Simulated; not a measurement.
The numbers below are computed, except where a source is named.
All-electron atom: Lr66+ in [Kr] 4d1 (the NIST ground configuration).

Code: a radial shooting solver on a logarithmic mesh with Libxc functionals. Model: scalar-relativistic Kohn-Sham, r2SCAN, spin-polarised, spherical densities, finite nucleus; open shells are filled with parallel spins first (spin-orbit coupling, left out, can overturn this in heavy ions); meta-GGA in the generalised Kohn-Sham scheme; Fermi nuclear charge, rms radius 5.95 fm (estimated from 0.836 A^(1/3) + 0.57 fm).

Energy parts (eV):
total: -917540.87
kinetic: 1164457.32
electron-nucleus: -2220359.61
Hartree: 149543.24
exchange-correlation: -11181.82

Orbitals (lengths in bohr, moments of r in powers of bohr; r(90%) holds 90 % of the orbital's charge):
| orbital | occ. | eigenvalue (eV) | <r> | <1/r> | <r^4> | r(90%) |
|---|---|---|---|---|---|---|
| 1s up | 1 | -158046.2 | 0.01142 | 153.0 | 1.045e-07 | 0.0215 |
| 1s down | 1 | -158046.2 | 0.01142 | 153.0 | 1.045e-07 | 0.0215 |
| 2s up | 1 | -34275.69 | 0.04785 | 36.21 | 0.00001337 | 0.0752 |
| 2s down | 1 | -34272.96 | 0.04784 | 36.21 | 0.00001337 | 0.0752 |
| 2p up | 3 | -28002.72 | 0.04627 | 28.02 | 0.00001393 | 0.0759 |
| 2p down | 3 | -28000.30 | 0.04626 | 28.02 | 0.00001393 | 0.0759 |
| 3s up | 1 | -11858.23 | 0.1225 | 13.35 | 0.0004450 | 0.180 |
| 3s down | 1 | -11857.27 | 0.1225 | 13.35 | 0.0004447 | 0.180 |
| 3p up | 3 | -10133.76 | 0.1287 | 11.11 | 0.0005723 | 0.192 |
| 3p down | 3 | -10132.60 | 0.1287 | 11.11 | 0.0005717 | 0.192 |
| 3d up | 5 | -8937.381 | 0.1174 | 10.14 | 0.0004363 | 0.180 |
| 3d down | 5 | -8935.168 | 0.1174 | 10.14 | 0.0004360 | 0.180 |
| 4s up | 1 | -5646.967 | 0.2453 | 6.384 | 0.006378 | 0.347 |
| 4s down | 1 | -5640.105 | 0.2453 | 6.384 | 0.006382 | 0.347 |
| 4p up | 3 | -5013.906 | 0.2611 | 5.565 | 0.008367 | 0.372 |
| 4p down | 3 | -5007.148 | 0.2611 | 5.564 | 0.008374 | 0.372 |
| 4d up | 1 | -4533.835 | 0.2589 | 5.143 | 0.008521 | 0.376 |
| 4d down | 0 | -4526.909 | 0.2588 | 5.144 | 0.008523 | 0.376 |

The highest occupied level is 4d up at -4533.8 eV. For comparison, the ionisation energy in NIST's Atomic Spectra Database is 4630 eV (theoretical). In exact Kohn-Sham theory the highest level is minus the ionisation energy, but local and semilocal functionals leave it too shallow, through self-interaction and a potential that decays too fast; potentials with the right tail come closer. The electron density at the nucleus is 1.781e+07 e/bohr^3 (large components only). The density falls to 0.001 e/bohr^3 at r = 0.71 bohr. The spin density at the nucleus is -86.5 e/bohr^3 (1s -6.4, 2s -138.5, 3s 56.3, 4s 2.1). Spin moment in Bohr magnetons: 1. Summed over all electrons, <r^2> = 1.007 bohr^2, which gives a Langevin (diamagnetic) susceptibility term of -0.798 x 10^-6 cm^3/mol.

Cost: the run behind this took 0.16 s of wall time on one thread (processor not recorded).
